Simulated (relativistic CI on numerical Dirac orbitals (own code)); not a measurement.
**Level scheme of Ts65+**

Method of calculation: Dirac-Coulomb-Breit CI, KLI orbitals optimised for each configuration, model QED, unscaled Slater integrals (own radial code, finite nucleus).

Configurations in the expansion (outside the closed core [Ar] 3d10): 4s2.4p6.4d10.4f6, 4s2.4p6.4d9.4f7, 4s2.4p6.4d10.4f5.5s, 4s2.4p5.4d10.4f7, 4s2.4p6.4d10.4f4.5s2, 4s2.4p6.4d10.4f5.5p, 4s2.4p6.4d10.4f4.5s.5p, 4s2.4p5.4d10.4f5.5s2, 4p6.4d10.4f8. Levels of other configurations are missing.

The lowest level is 4s2.4p6.4d10.4f6 3P_0, with 48 % of that term; Hund's rules for 4s2.4p6.4d10.4f6 give 7F with J = 0, of which the calculation keeps J, while another term leads.

| No. | Configuration | Term | J | E (cm⁻¹) | % | Next component (%) | Lifetime (s) | jj configuration (%) |
| --- | --- | --- | --- | --- | --- | --- | --- | --- |
| 1 | 4s2.4p6.4d10.4f6 | 3P | 0 | 0 | 48 | 36 5D |  | 4f5/2^6 (99) |
| 2 | 4s2.4p6.4d10.4f6 | 5D | 1 | 386854 | 55 | 24 3P | 5.02e-07 | 4f5/2^5 4f7/2 (99) |
| 3 | 4s2.4p6.4d10.4f6 | 3K | 6 | 471536 | 21 | 21 3H |  | 4f5/2^5 4f7/2 (99) |
| 4 | 4s2.4p6.4d10.4f6 | 5D | 2 | 484004 | 19 | 17 3F | 6.26e-05 | 4f5/2^5 4f7/2 (96) |
| 5 | 4s2.4p6.4d10.4f6 | 3F | 3 | 516746 | 20 | 16 3G | 1.79e-03 | 4f5/2^5 4f7/2 (96) |
| 6 | 4s2.4p6.4d10.4f6 | 3G | 4 | 543624 | 17 | 17 3H | 3.61e-03 | 4f5/2^5 4f7/2 (95) |
| 7 | 4s2.4p6.4d10.4f6 | 3H | 5 | 546618 | 19 | 18 3I | 3.66e-04 | 4f5/2^5 4f7/2 (96) |
| 8 | 4s2.4p6.4d10.4f6 | 7F | 0 | 805320 | 51 | 19 3P | 2.16e-07 | 4f5/2^4 4f7/2^2 (98) |
| 9 | 4s2.4p6.4d10.4f6 | 5D | 2 | 811274 | 37 | 32 7F | 2.90e-07 | 4f5/2^4 4f7/2^2 (96) |
| 10 | 4s2.4p6.4d10.4f6 | 5G | 6 | 850444 | 28 | 22 5L | 5.21e-07 | 4f5/2^4 4f7/2^2 (98) |
| 11 | 4s2.4p6.4d10.4f6 | 7F | 3 | 862929 | 33 | 16 3G | 5.58e-07 | 4f5/2^4 4f7/2^2 (93) |
| 12 | 4s2.4p6.4d10.4f6 | 3K | 7 | 880843 | 31 | 24 5L | 7.83e-07 | 4f5/2^4 4f7/2^2 (99) |
| 13 | 4s2.4p6.4d10.4f6 | 7F | 1 | 890195 | 21 | 20 5F | 4.83e-07 | 4f5/2^4 4f7/2^2 (96) |
| 14 | 4s2.4p6.4d10.4f6 | 7F | 4 | 890843 | 26 | 21 3H | 6.61e-07 | 4f5/2^4 4f7/2^2 (93) |
| 15 | 4s2.4p6.4d10.4f6 | 5G | 5 | 894540 | 22 | 21 3I | 7.41e-07 | 4f5/2^4 4f7/2^2 (94) |
| 16 | 4s2.4p6.4d10.4f6 | 3M | 10 | 900003 | 32 | 25 1N |  | 4f5/2^4 4f7/2^2 (99) |
| 17 | 4s2.4p6.4d10.4f6 | 3I | 5 | 910804 | 21 | 15 5K | 5.95e-07 | 4f5/2^4 4f7/2^2 (98) |
| 18 | 4s2.4p6.4d10.4f6 | 1L | 8 | 916819 | 27 | 26 3K | 1.94e-03 | 4f5/2^4 4f7/2^2 (99) |
| 19 | 4s2.4p6.4d10.4f6 | 3F | 2 | 921311 | 26 | 21 5D | 9.51e-07 | 4f5/2^4 4f7/2^2 (98) |
| 20 | 4s2.4p6.4d10.4f6 | 3F | 3 | 936667 | 22 | 15 3G | 1.65e-06 | 4f5/2^4 4f7/2^2 (97) |
| 21 | 4s2.4p6.4d10.4f6 | 3F | 4 | 939320 | 16 | 15 5H | 2.40e-06 | 4f5/2^4 4f7/2^2 (97) |
| 22 | 4s2.4p6.4d10.4f6 | 3M | 9 | 943960 | 29 | 23 3L | 1.27e-03 | 4f5/2^4 4f7/2^2 (98) |
| 23 | 4s2.4p6.4d10.4f6 | 5G | 2 | 945906 | 24 | 18 3P | 4.64e-07 | 4f5/2^4 4f7/2^2 (97) |
| 24 | 4s2.4p6.4d10.4f6 | 3H | 6 | 952045 | 24 | 23 1I | 8.64e-06 | 4f5/2^4 4f7/2^2 (97) |
| 25 | 4s2.4p6.4d10.4f6 | 3G | 4 | 956058 | 26 | 18 3F | 2.41e-06 | 4f5/2^4 4f7/2^2 (98) |
| 26 | 4s2.4p6.4d10.4f6 | 3H | 5 | 963867 | 27 | 18 5H | 1.18e-06 | 4f5/2^4 4f7/2^2 (98) |
| 27 | 4s2.4p6.4d10.4f6 | 5G | 3 | 968107 | 20 | 19 5H | 5.21e-07 | 4f5/2^4 4f7/2^2 (97) |
| 28 | 4s2.4p6.4d10.4f6 | 3I | 6 | 968208 | 32 | 23 3H | 2.11e-06 | 4f5/2^4 4f7/2^2 (98) |
| 29 | 4s2.4p6.4d10.4f6 | 3K | 7 | 974721 | 28 | 22 3L | 2.81e-05 | 4f5/2^4 4f7/2^2 (98) |
| 30 | 4s2.4p6.4d10.4f6 | 3L | 8 | 977417 | 30 | 21 3M | 3.04e-04 | 4f5/2^4 4f7/2^2 (98) |
| 31 | 4s2.4p6.4d10.4f6 | 5I | 6 | 978400 | 20 | 19 3I | 1.53e-06 | 4f5/2^4 4f7/2^2 (98) |
| 32 | 4s2.4p6.4d10.4f6 | 3H | 4 | 998273 | 28 | 19 3G | 7.04e-07 | 4f5/2^4 4f7/2^2 (97) |
| 33 | 4s2.4p6.4d10.4f6 | 3I | 7 | 1020371 | 25 | 18 3K | 1.18e-04 | 4f5/2^4 4f7/2^2 (96) |
| 34 | 4s2.4p6.4d10.4f6 | 3H | 5 | 1023646 | 28 | 19 3I | 3.65e-06 | 4f5/2^4 4f7/2^2 (95) |
| 35 | 4s2.4p6.4d10.4f6 | 3F | 2 | 1034140 | 23 | 21 5G | 4.20e-06 | 4f5/2^4 4f7/2^2 (95) |
| 36 | 4s2.4p6.4d10.4f6 | 3F | 3 | 1038474 | 28 | 17 3G | 9.83e-06 | 4f5/2^4 4f7/2^2 (95) |
| 37 | 4s2.4p6.4d10.4f6 | 3P | 0 | 1044848 | 47 | 40 5D | 4.27e-06 | 4f5/2^4 4f7/2^2 (92) |
| 38 | 4s2.4p6.4d10.4f6 | 3K | 8 | 1051691 | 39 | 18 1L | 1.18e-04 | 4f5/2^4 4f7/2^2 (96) |
| 39 | 4s2.4p6.4d10.4f6 | 3F | 4 | 1052754 | 30 | 15 3G | 5.25e-06 | 4f5/2^4 4f7/2^2 (98) |
| 40 | 4s2.4p6.4d10.4f6 | 3F | 4 | 1060402 | 28 | 18 3H | 1.27e-06 | 4f5/2^4 4f7/2^2 (95) |
| 41 | 4s2.4p6.4d10.4f6 | 3G | 5 | 1068163 | 24 | 17 1H | 4.48e-06 | 4f5/2^4 4f7/2^2 (97) |
| 42 | 4s2.4p6.4d10.4f6 | 3K | 6 | 1087006 | 29 | 22 1I | 9.06e-06 | 4f5/2^4 4f7/2^2 (95) |
| 43 | 4s2.4p6.4d10.4f6 | 3P | 1 | 1105334 | 37 | 28 3D | 1.26e-05 | 4f5/2^4 4f7/2^2 (94) |
| 44 | 4s2.4p6.4d10.4f6 | 3F | 2 | 1116105 | 34 | 19 3D | 1.21e-05 | 4f5/2^4 4f7/2^2 (94) |
| 45 | 4s2.4p6.4d10.4f6 | 3F | 3 | 1151571 | 25 | 20 3D | 9.45e-06 | 4f5/2^4 4f7/2^2 (94) |

Energies count from the lowest computed level; lifetimes are radiative, by E1, M1, E2, M2 decay to levels of this space only; some are left blank where a channel outside the calculation adds to the decay or the decay crosses a small, uncertain gap. Filled j subshells are mostly left out of the jj labels.

The mean weight of the leading LS term, summed over parents, in these 45 levels is 28 %, and that of the leading jj configuration (from the same eigenvectors) 97 %, so jj coupling describes them better and the LS labels are nominal.

At this charge energies of transitions that change n are usually good to better than 1 %, and those within a shell (Δn = 0) to a few per cent.

LS names give the leading component of a level, which can be under half, so a name can repeat, a term be missing and a line seem to break the LS rules.

Timing: the run behind this took 16 s on one thread (processor not recorded).
